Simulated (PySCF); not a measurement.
Order these species by their calculated properties.

Each SMILES stands for a single optimised conformer of the isolated species, non-relativistic unless stated. Electronic properties by PySCF.

The conformers computed, where there is a choice (atom-mapped SMILES and torsion angles):
- `[CH2:1]=[C:2]([C:3]#[N:4])[SiH:5]([CH3:6])[CH3:7]`: C1–C2–Si5–C6 120°
- `[CH3:1][O:2][CH2:3][c:4]1[cH:5][cH:6][cH:7][cH:8][cH:9]1`: C1–O2–C3–C4 67°, O2–C3–C4–C5 -133°
- `[CH3:1][O:2]/[CH:3]=[CH:4]\[C@H:5]([CH3:6])[C:7]1=[CH:8][SiH2:9][CH2:10]1`: C1–O2–C3–C4 176°, C3–C4–C5–C6 -134°, C4–C5–C7–C8 111°
- `[CH3:1][SiH2:2][O:3][Si@@H:4]([CH3:5])[S:6][SiH3:7]`: C1–Si2–O3–Si4 -12°, Si2–O3–Si4–C5 -73°, O3–Si4–S6–Si7 56°
- `[CH2:1]=[CH:2][CH2:3][C@@H:4]([CH3:5])[N:6]([SiH3:7])[CH:8]=[CH2:9]`: C1–C2–C3–C4 -116°, C2–C3–C4–C5 178°, C3–C4–N6–Si7 117°, C4–N6–C8–C9 172°
- `[CH2:1]=[CH:2][C:3](=[CH2:4])[CH2:5][SiH2:6][N:7]([CH3:8])[CH3:9]`: C1–C2–C3–C4 175°, C2–C3–C5–Si6 85°, C3–C5–Si6–N7 176°, C5–Si6–N7–C8 40°
- `[CH3:1][CH2:2][c:3]1[cH:4][cH:5][cH:6][cH:7][c:8]1[OH:9]`: C1–C2–C3–C4 -95°, H–O9–C8–C7 -1°
- `[CH2:1]=[CH:2][CH2:3][C@@:4]1([CH2:5][F:6])[CH2:7][C@H:8]1[CH:9]=[CH2:10]`: C1–C2–C3–C4 -122°, C2–C3–C4–C5 71°, C3–C4–C5–F6 -179°, C7–C8–C9–C10 -154°
- `[CH3:1][C:2](=[O:3])[c:4]1[n:5][c:6]([Cl:7])[cH:8][cH:9][p:10]1`: C1–C2–C4–N5 0°

The conformers of `C=C(C=O)[SiH2]C1CCCC1` and `O=P1(C[SiH3])CCSCC1` aren't listed.

Problem. Rank by HOMO–LUMO gap, lowest first (PBE0/pcSseg-1 at GFN2-xTB geometries).
A. `C1CSCCP1(=O)C[SiH3]`
B. `C=C(C=O)[SiH2]C1CCCC1`
C. `C[SiH](C(=C)C#N)C`
D. `COCC1=CC=CC=C1`
E. `C=CC(=C)C[SiH2]N(C)C`
F. `C[SiH2]O[Si@@H](C)S[SiH3]`
G. `CO/C=C\[C@H](C)C1=C[SiH2]C1`
H. `C=CC[C@@H](C)N([SiH3])C=C`

Solution. E (5.44 eV), B (5.62 eV), H (6.27 eV), G (6.46 eV), C (6.57 eV), D (6.88 eV), A (7.16 eV), F (7.54 eV).

Problem. By how much do the two ends of that ranking differ?

Solution. By 2.10 eV, between `C[SiH2]O[Si@@H](C)S[SiH3]` and `C=CC(=C)C[SiH2]N(C)C`.

Problem. Rank by HOMO energy, lowest first (PBE0/pcSseg-1 at GFN2-xTB geometries).
A. `C=C(C#N)[SiH](C)C`
B. `C[SiH2]O[Si@@H](C)S[SiH3]`
C. `C/C=C1\[SiH2]O[Si@@]1(C)Cl`
D. `COCc1ccccc1`
E. `CO/C=C\[C@H](C)C1=C[SiH2]C1`
F. `O=P1(C[SiH3])CCSCC1`
G. `C=CC(=C)C[SiH2]N(C)C`
H. `C1CCCC1[SiH2]C(=C)C=O`

Solution. A (-8.16 eV), C (-7.69 eV), H (-7.56 eV), B (-7.33 eV), D (-7.20 eV), F (-6.57 eV), E (-6.36 eV), G (-6.20 eV).

Problem. Rank by smallest rotational constant, lowest first (GFN2-xTB).
A. `Oc1c(CC)cccc1`
B. `C=C(C#N)[SiH](C)C`
C. `COCc1ccccc1`
D. `C=CC[C@@]1(CF)C[C@H]1C=C`
E. `CC(=O)c1nc(Cl)ccp1`
F. `C[SiH2]O[Si@@H](C)S[SiH3]`
G. `C=CC[C@@H](C)N([SiH3])C=C`

Solution. E (0.507 GHz), F (0.668 GHz), D (0.761 GHz), G (0.849 GHz), C (0.970 GHz), A (1.025 GHz), B (1.406 GHz).

Problem. By how much do the two ends of that ranking differ?

Solution. By 0.899 GHz, between `C=C(C#N)[SiH](C)C` and `CC(=O)c1nc(Cl)ccp1`.

Problem. Rank by dipole moment, highest first (PBE0/pcSseg-1 at GFN2-xTB geometries).
A. `C=CC[C@@H](C)N([SiH3])C=C`
B. `C[SiH2]O[Si@@H](C)S[SiH3]`
C. `C=CC[C@@]1(CF)C[C@H]1C=C`
D. `CC(=O)c1nc(Cl)ccp1`
E. `C/C=C1\[SiH2]O[Si@@]1(C)Cl`

Solution. E (3.27 D), D (2.57 D), C (1.57 D), A (1.39 D), B (1.08 D).

Problem. Give the two extremes of that set in atomic units.

Solution. `C[SiH2]O[Si@@H](C)S[SiH3]`: 0.43 au; `C/C=C1\[SiH2]O[Si@@]1(C)Cl`: 1.29 au.

Cost: 12 timed runs behind this (PBE0/pcSseg-1 NMR shielding; inputs of 15 to 24 atoms) needed 32 s to 2.9 min of wall time each (median 58 s), on one thread of various Arm Neoverse and Intel Xeon processors (where recorded). Some hosts were shared, so the times are rough.
